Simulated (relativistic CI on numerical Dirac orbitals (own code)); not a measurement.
## Radial parameters of Ts⁹³⁺

Method of calculation: Dirac-Coulomb-Breit CI, separate exchange-only KLI orbitals for each configuration, model QED, unscaled Slater integrals (own radial code, finite nucleus).

Slater integrals F^k, G^k are unscaled and averaged over j, outside the closed core [Ne]; ζ comes from projecting the Hamiltonian with its Breit term on Σ l·s of the shell.

- 3s²3p⁶3d⁶: F^2(3d,3d) = 1.0471e+06, F^4(3d,3d) = 675520, ζ(3d) = 1.9452e+06 cm⁻¹; <r>(3d) = 0.09709, <r^2>(3d) = 0.01094 (bohr units).
- 3s²3p⁵3d⁷: ζ(3p) = 1.9628e+07, F^2(3d,3d) = 1.0466e+06, F^4(3d,3d) = 675190, F^2(3p,3d) = 926360, G^1(3p,3d) = 997770, G^3(3p,3d) = 656700, ζ(3d) = 1.9383e+06 cm⁻¹; <r>(3p) = 0.1029, <r^2>(3p) = 0.01254, <r>(3d) = 0.09712, <r^2>(3d) = 0.01095 (bohr units).
- 3s²3p⁴3d⁸: F^2(3p,3p) = 896450, ζ(3p) = 1.9634e+07, F^2(3d,3d) = 1.0461e+06, F^4(3d,3d) = 674830, F^2(3p,3d) = 926160, G^1(3p,3d) = 997880, G^3(3p,3d) = 656670, ζ(3d) = 1.9315e+06 cm⁻¹; <r>(3p) = 0.1029, <r^2>(3p) = 0.01255, <r>(3d) = 0.09716, <r^2>(3d) = 0.01095 (bohr units).

Question: Give the Racah parameters of the d shell in 3s²3p⁶3d⁶.

Answer: B = F²/49 − 5F⁴/441 = 13710 cm⁻¹ and C = 35F⁴/441 = 53613 cm⁻¹.

Averages of the first 10 configurations, taken without configuration mixing, which lowers the lowest level and can move excited configurations by several eV; other configurations of the list can lie among them:

| Configuration | Parity | States | Average energy above the lowest level (eV) |
| --- | --- | --- | --- |
| 3s²3p⁶3d⁶ | even | 210 | 980.8 |
| 3s²3p⁵3d⁷ | odd | 720 | 3198.2 |
| 3s²3p⁴3d⁸ | even | 675 | 5430.8 |
| 3s3p⁶3d⁷ | even | 240 | 6095.5 |
| 3p⁶3d⁸ | even | 45 | 11232.5 |
| 3s²3p⁶3d⁵4s | even | 504 | 5744.7 |
| 3s3p⁵3d⁸ | odd | 540 | 8310.1 |
| 3s²3p⁶3d⁵4p | odd | 1512 | 6853.2 |
| 3s²3p⁶3d⁵4d | even | 2520 | 7717.7 |
| 3s²3p⁴3d⁷4s | even | 3600 | 10167.3 |

Timing: the run behind this took 1.4 s of wall time on one thread (processor not recorded).
